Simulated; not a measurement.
Results of a calculation; reference values are marked as such.
Numerical settings for neutral einsteinium, [Rn] 5f11 7s2. Code: a radial shooting solver on a logarithmic mesh with Libxc functionals. Model: Dirac Kohn-Sham, LDA (Slater exchange, Perdew-Wang correlation), spin-unpolarised, spherical densities, point nucleus; open shells are shared between the two j in proportion to 2j + 1. The defaults (mesh step 0.008 in ln r, mesh end at 40 bohr or more with all orbitals vanishing there, Anderson mixing 0.5 over 9 steps, residual threshold near 1e-9 with the energy settled to 1e-9 hartree or 1e-11 of itself, here a cap of 95 iterations) give E = -33990.415 hartree and 5f7/2 at -3.786 eV in 16 iterations. Run on one thread of a shared host, so times are rough (Arm Neoverse V1): 0.24 s of CPU time, 0.24 s wall, 16 iterations on 2728 mesh points. Changes against that run (0 stands for a change within the tolerance of the run):

setting                    iterations         converged  E (mhartree)  e(5f7/2) (meV)  CPU (s)
mesh step in ln r 0.03             16               yes       +0.0343        -0.00424     0.08
mesh step in ln r 0.05             16               yes        +0.739         -0.0902     0.05
mesh step in ln r 0.005            16               yes             0               0     0.38
mesh end (bohr) 2                  13  level above zero     +2.51e+04       +7.05e+04     0.16
mesh end (bohr) 400                16               yes             0               0     0.24
residual threshold 1e-05           11               yes             0          -0.275      0.2
residual threshold 0.1              9               yes             0           +2.39     0.18
mixing 0.2                         37               yes             0               0     0.61
linear mixing, mixing 1            95                no     +6.91e+05       -1.83e+06      6.2
linear mixing, mixing 0.5          52               yes             0               0     0.64
mixing history 2                   23               yes             0               0     0.31
iteration cap 8                     8                no             0           +2.39     0.14

Settled on a wrong energy, with an occupied level pushed above zero by the early mesh end: mesh end (bohr) 2 (+25.1 hartree). Apart from these: no run marked as converged misses the energy by more than 1 mhartree. A mesh that ends early acts as a hard wall.
